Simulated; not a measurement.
A set of 12 reactions (group exchange), with CCSD(T)/CBS values in kJ/mol:

| reaction | ΔE |
| --- | --- |
| `C[SiH](F)[SiH2]Cl` + `FC1CO1` → `C[SiH](F)[SiH3]` + `F[C@H]1O[C@@H]1Cl` | 149.4 |
| `C[SiH](S)CS` + `C#CO[SiH3]` → `C[SiH](S)O[SiH3]` + `C#CCS` | -187.5 |
| `FCC(F)Cl` + `C[SiH2]F` → `C[SiH](F)CF` + `FCCl` | -1.7 |
| `[NH2][Ga]([F])[O][SiH3]` + `SC1=CC1` → `[NH2][Ga]([F])[SH]` + `[SiH3]OC1=CC1` | 23.2 |
| `COB(F)OC` + `C=C1C=C1S` → `COB(F)S` + `C=C1C=C1OC` | 88.0 |
| `O[SiH]([SiH3])[GaH2]` + `C#C` → `C#[C][GaH2]` + `O[SiH2][SiH3]` | -29.5 |
| `[AlH2][SiH2][ZnH]` + `C#C` → `C#[C][ZnH]` + `[AlH2][SiH3]` | -11.1 |
| `C=CC(N)[SeH]` + `[CH3][GaH][CH3]` → `[CH3][Ga]([CH3])[SeH]` + `C=CCN` | -154.7 |
| `C[SiH2]C(F)BF` + `CC(F)(F)F` → `C[SiH2]C(F)(F)F` + `CC(F)BF` | 40.1 |
| `FCN[SiH2][SiH3]` + `C1CO1` → `[SiH3]C1CO1` + `FCN[SiH3]` | 7.7 |
| `[F][Mg][F]` + `CCCCC(C)C` → `C[CH](C)[Mg][F]` + `CCCCF` | 261.5 |
| `C=CC(N)[SeH]` + `CC[TeH]` → `CC([SeH])[TeH]` + `C=CCN` | 13.0 |

Isolated molecules relaxed with PBE0-D4/def2-TZVP; ΔE leaves out vibrations. CCSD(T)/CBS is the MP2 limit (def2-TZVPP, def2-QZVPP) plus CCSD(T) − MP2 in def2-TZVPP, frozen cores. This one scheme is used for every species. Functionals use def2-TZVPP. B3LYP here is the variant with VWN-RPA as its local correlation; programs differ in this. Elements past krypton have def2 core potentials. For Ga, Mg, Se, Te outer-core shells are correlated without core-valence functions, which leaves a few kJ/mol of doubt a bond. Scalar relativity is left out up to krypton. Each species was taken in one conformer, which may not be the lowest.

(1) Give the mean, mean absolute and largest difference (level minus CCSD(T)/CBS, kJ/mol) for: PBE-D4, PBE0-D4, B3LYP-D4, ωB97X-V, ωB97M-V, PBE, PBE0, B3LYP, HF/def2-TZVPP, MP2/def2-TZVPP, SCS-MP2/def2-TZVPP, CCSD(T)/def2-TZVPP, MP2/def2-QZVPP, HF/CBS(def2). (Best estimate.)

The largest T1 diagnostic in the set is 0.016, for `C#[C][ZnH]` (customary mark 0.02).

CCSD(T)/CBS is a level of theory with its own doubt, and the functionals carry their triple-zeta basis error, so these figures describe this set and don't rank the functionals.

Answers

(1) The program gave:
```csv
level,mean,mean absolute,largest
PBE-D4,0.6,12.1,25.5
PBE0-D4,1.0,8.1,17.7
B3LYP-D4,-0.8,4.9,-15.0
ωB97X-V,-1.5,4.6,9.8
ωB97M-V,-1.5,3.9,-11.5
PBE,-0.8,12.2,-31.1
PBE0,-0.3,8.3,-21.3
B3LYP,-3.0,5.5,-25.2
HF/def2-TZVPP,-5.0,8.7,-18.2
MP2/def2-TZVPP,-0.6,4.6,-13.1
SCS-MP2/def2-TZVPP,-2.3,4.7,-16.2
CCSD(T)/def2-TZVPP,-1.6,3.3,-8.6
MP2/def2-QZVPP,0.5,5.0,13.6
HF/CBS(def2),-4.3,8.2,-18.9
```

Wall-clock times of runs on species here (3 to 23 atoms): PBE-D4/def2-TZVPP single point (45 runs), 0.4 to 6 s each on 2 to 4 threads, plus one NVIDIA H100 GPU for 2 of the runs; B97M-V/def2-TZVPP single point (34 runs), 0.85 to 14 s each on 2 to 4 threads, plus one NVIDIA H100 GPU for one of the runs; MP2/def2-QZVPP single point (37 runs), 4.2 to 45 s each on 2 to 4 threads, plus one NVIDIA H100 GPU for 3 of the runs; PBE0-D4/def2-TZVP vibrational analysis (32 runs), 6 s to 4.3 min each on 2 to 4 threads. They ran on various AMD EPYC, Arm Neoverse and Intel Xeon processors (where recorded). Some hosts and some GPUs were shared, and the program was a development build.
